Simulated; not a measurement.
Reactions of C2H5BClF, SMILES `CB(F)CCl`.

Isolated molecules relaxed with PBE0-D4/def2-TZVP; ΔE leaves out vibrations. CCSD(T)/CBS is the MP2 limit (def2-TZVPP, def2-QZVPP) plus CCSD(T) − MP2 in def2-TZVPP, frozen cores. This one scheme is used for every species. For Ga, Se outer-core shells are correlated without core-valence functions, which leaves a few kJ/mol of doubt a bond. Scalar relativity is left out up to krypton. One conformer a species, not always the lowest. Close contacts that the SMILES don't draw, and that count in the energies: S···B 2.43 Å in `CB(F)C(O)S`; Cl···B 2.32 Å in `CB([SiH3])CCl`; Al···F 2.01 Å in `CB(F)[NH][AlH2]`.

```tsv
reaction	CCSD(T)/CBS(def2) (kJ/mol)
`CB(F)CCl` + HCl → `FB(Cl)CCl` + CH₄	-82
`CB(F)CCl` + `OCS` → `CB(F)C(O)S` + `CCl`	?
`CB(F)CCl` + BH₃ → `BCB(C)F` + HCl	-97
`CB(F)CCl` + BH₃ → `BB(C)CCl` + H–F	147
`CB(F)CCl` + `[SiH3][GaH2]` → `CB([SiH3])CCl` + `[F][GaH2]`	78
`CB(F)CCl` + `[NH2][AlH2]` → `CB(F)[NH][AlH2]` + `CCl`	-118
`CB(F)CCl` + H₂Se → `CB(F)[SeH]` + `CCl`	?
`CB(F)CCl` + `C#C` → `C#CB(C)CCl` + H–F	89
`CB(F)CCl` + SiH₄ → `CB([SiH3])CCl` + H–F	159
`CB(F)CCl` + H₂S → `CB(S)CCl` + H–F	?
```

Q: Fill in the missing values. (Best estimate.)

A: the program gave: `CB(F)CCl` + `OCS` → `CB(F)C(O)S` + `CCl`: -8.2 kJ/mol; `CB(F)CCl` + H₂Se → `CB(F)[SeH]` + `CCl`: -66.9 kJ/mol; `CB(F)CCl` + H₂S → `CB(S)CCl` + H–F: +46.1 kJ/mol.

Largest T1 diagnostic: 0.014, for `[F][GaH2]`.

Wall times of runs on species here (2 to 13 atoms): PBE0-D4/def2-TZVPP single point (23 runs), 0.15 to 10 s each; PBE0-D4/def2-TZVP relaxation (23 runs), 0.6 to 70 s each; CCSD(T)/def2-TZVPP single point (23 runs), 0.25 s to 6.4 min each; MP2/def2-QZVPP single point (12 runs), 7.5 to 60 s each. They ran on 2 to 4 threads of various AMD EPYC, Arm Neoverse and Intel Xeon processors (where recorded). Some hosts were shared, and the program was a development build.
